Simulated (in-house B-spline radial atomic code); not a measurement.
**The mendelevium ion Md⁸⁺: [Rn] 5f7**

Computed with a B-spline radial code for spherical atoms: Dirac-Kohn-Sham LDA exchange-only, spherical fractional occupations, Fermi nucleus of rms radius 5.89206 fm.

Screening seen three ways: the hydrogenic charge with the same mean radius, Z_r = [3n² - l(l+1)]/(2<r>), the one with the same energy, Z_e = n√(-2ε), and Slater's rules. Values are occupation-weighted means over j. An effective charge above Z reflects the relativistic contraction of the inner shells.

| shell | electrons | ε (eV) | <r> (bohr) | Z_r | Z_e | Slater |
| --- | --- | --- | --- | --- | --- | --- |
| 1s | 2 | -145790 | 0.01182 | 126.88 | 103.52 | 100.70 |
| 2s | 2 | -28357 | 0.04869 | 123.24 | 91.31 | 96.85 |
| 2p | 6 | -23391 | 0.04647 | 107.59 | 82.93 | 96.85 |
| 3s | 2 | -7464.6 | 0.1274 | 105.93 | 70.27 | 89.75 |
| 3p | 6 | -6089.2 | 0.1326 | 94.25 | 63.47 | 89.75 |
| 3d | 10 | -4794.2 | 0.1231 | 85.28 | 56.31 | 79.85 |
| 4s | 2 | -2097.6 | 0.2747 | 87.37 | 49.67 | 73.25 |
| 4p | 6 | -1642.1 | 0.2974 | 77.33 | 43.94 | 73.25 |
| 4d | 10 | -1165.2 | 0.3104 | 67.65 | 37.02 | 61.85 |
| 4f | 14 | -726.83 | 0.2999 | 60.03 | 29.24 | 50.45 |
| 5s | 2 | -586.48 | 0.5546 | 67.62 | 32.83 | 43.35 |
| 5p | 6 | -435.85 | 0.6223 | 58.65 | 28.30 | 43.35 |
| 5d | 10 | -272.51 | 0.7161 | 48.18 | 22.38 | 29.85 |
| 6s | 2 | -178.69 | 1.14 | 47.38 | 21.74 | 17.30 |
| 6p | 6 | -135.93 | 1.334 | 39.72 | 18.96 | 17.30 |
| 5f | 7 | -129.62 | 0.9042 | 34.84 | 15.43 | 20.90 |

The least bound orbital is 6p3/2 at -128.3 eV, and it is also the most diffuse (<r> = 1.391 bohr).

Spin-orbit splittings of the orbital energies (j = l + 1/2 above j = l - 1/2 when positive): 2p 6151 eV, 3p 1451 eV, 3d 276.8 eV, 4p 396.3 eV, 4d 69.98 eV, 4f 19.59 eV, 5p 105.6 eV, 5d 15.99 eV, 6p 22.95 eV, 5f 2.898 eV.

For the 1s electron the small component carries 15.9 % of the norm, the zero-frequency Breit interaction raises the level by 712.8 eV, self-energy by 517.9 eV, and vacuum polarisation lowers it by 149.8 eV.

Run time: the calculation behind this took 2.4 s of wall time on one thread (processor not recorded).
